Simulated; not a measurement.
Reactions of ClFH$_{5}$NSi$_{2}$, SMILES `F[SiH2]N[SiH2]Cl`.

Program: an electronic-structure code. Geometries: PBE0-D4/def2-TZVP. ΔE: electronic, gas phase. CCSD(T)/CBS adds triple-zeta CCSD(T) − MP2 to the extrapolated MP2 energy (def2 sets, frozen cores). This one scheme is used for every species. Functionals use def2-TZVPP. Elements past krypton have def2 core potentials. For Ge, Sn outer-core shells are correlated without core-valence functions, which leaves a few kJ/mol of doubt a bond. Scalar relativity is left out up to krypton. Each species was taken in one conformer, which may not be the lowest.

```csv
reaction,PBE-D4 (kJ/mol),ωB97M-V (kJ/mol),HF/CBS(def2) (kJ/mol),r2SCAN-D4 (kJ/mol),CCSD(T)/CBS(def2) (kJ/mol)
`F[SiH2]N[SiH2]Cl` + `[CH3][SnH2][CH2]F` → `[CH3][SnH2][SiH2]F` + `FCN[SiH2]Cl`,46,64,65,58,67
`F[SiH2]N[SiH2]Cl` + `B[SiH2]C[SiH3]` → `B[SiH2]N[SiH2]F` + `[SiH3]C[SiH2]Cl`,7,7,30,7,12
`F[SiH2]N[SiH2]Cl` + `N[Si](N)(O)Cl` → `O[SiH2]N[SiH2]Cl` + `N[Si](N)(F)Cl`,1,1,1,1,1
`F[SiH2]N[SiH2]Cl` + `BNC` → `BN(C)[SiH2]Cl` + `N[SiH2]F`,20,18,23,20,17
`F[SiH2]N[SiH2]Cl` + `C[Si](O)(F)F` → `C[SiH2]N[SiH2]Cl` + `O[Si](F)(F)F`,16,15,11,12,12
`F[SiH2]N[SiH2]Cl` + `[SiH3][GeH2][Cl]` → `[SiH3][SiH2]N[SiH2]Cl` + `[F][GeH2][Cl]`,98,111,119,106,114
`F[SiH2]N[SiH2]Cl` + `CC[NH][GeH3]` → `CC[N]([GeH3])[SiH2]Cl` + `N[SiH2]F`,-12,-12,3,-9,-13
`F[SiH2]N[SiH2]Cl` + H–F → `F[SiH2]Cl` + `N[SiH2]F`,-69,-75,-91,-78,-70
`F[SiH2]N[SiH2]Cl` + `[CH3][AlH][NH][SiH2]C` → `[CH3][AlH][NH][SiH2]Cl` + `C[SiH2]N[SiH2]F`,-7,-7,-8,-7,-7
`F[SiH2]N[SiH2]Cl` + `NBOCCF` → `NBOC[SiH2]F` + `FCN[SiH2]Cl`,101,111,122,110,114
```

Largest T1 diagnostic: 0.012, for `BNC`.

Wall times of runs on species here (2 to 16 atoms): PBE-D4/def2-TZVPP single point (28 runs), 0.2 to 5.5 s each on 2 to 4 threads, plus one NVIDIA H100 GPU for 2 of the runs; CCSD(T)/def2-TZVPP single point (28 runs), 0.25 s to 8.8 min each on 2 to 4 threads, plus one NVIDIA H100 GPU for 3 of the runs. They ran on various AMD EPYC, Arm Neoverse and Intel Xeon processors (where recorded). Some hosts and some GPUs were shared, and the program was a development build.
